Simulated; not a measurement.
Correlation energies of C2H6BNSe (`CBNC=[Se]`) by basis set

| atom | x (Å) | y (Å) | z (Å) |
| --- | --- | --- | --- |
| C1 | -0.4105 | 1.5071 | -0.2037 |
| B2 | 0.7810 | 0.5053 | -0.1856 |
| N3 | 0.6615 | -0.8950 | 0.0691 |
| C4 | -0.4627 | -1.6009 | 0.3353 |
| Se5 | -0.5349 | -3.3414 | 0.6399 |
| H6 | -1.3997 | 1.1063 | 0.0193 |
| H7 | -0.4540 | 1.9885 | -1.1876 |
| H8 | -0.2062 | 2.3214 | 0.5003 |
| H9 | 1.8983 | 0.8799 | -0.3967 |
| H10 | 1.4945 | -1.4713 | 0.0582 |
| H11 | -1.3674 | -0.9999 | 0.3514 |

Charge 0, multiplicity 1. Correlated methods include outer-core shells of Se, which these sets cover unevenly. Scalar relativity is left out up to krypton. The geometry is a stationary point of PBE0-D4/def2-TZVP. It is one conformer, not always the lowest. Frozen core, restricted reference.

```tsv
basis	HF (Eh)	MP2 corr.
def2-SVP	-2557.82384	-0.75731
def2-TZVPP	-2558.29851	-0.90946
def2-QZVPP	-2558.35320	-1.25471
```

(1) Estimate the CCSD correlation energy and the (T) correction in each basis where they were run (hartree).

Answers

(1) 
```json
{"basis": "def2-SVP", "CCSD corr.": "-0.79803", "(T)": "-0.02759"}
{"basis": "def2-TZVPP", "CCSD corr.": "-0.94337", "(T)": "-0.04198"}
```

Wall-clock times of runs on this molecule (11 atoms): PBE0-D4/def2-TZVPP single point, 3 s; PBE0-D4/def2-SVP single point, 4.7 s; PBE0-D4/def2-QZVPP single point, 30 s; MP2/def2-QZVPP single point, 31 s; PBE0-D4/def2-TZVP relaxation, 37 s; PBE0-D4/def2-TZVP vibrational analysis, 7.5 min. They ran on 4 threads of Arm Neoverse V2 (where recorded). Some hosts were shared, and the program was a development build.
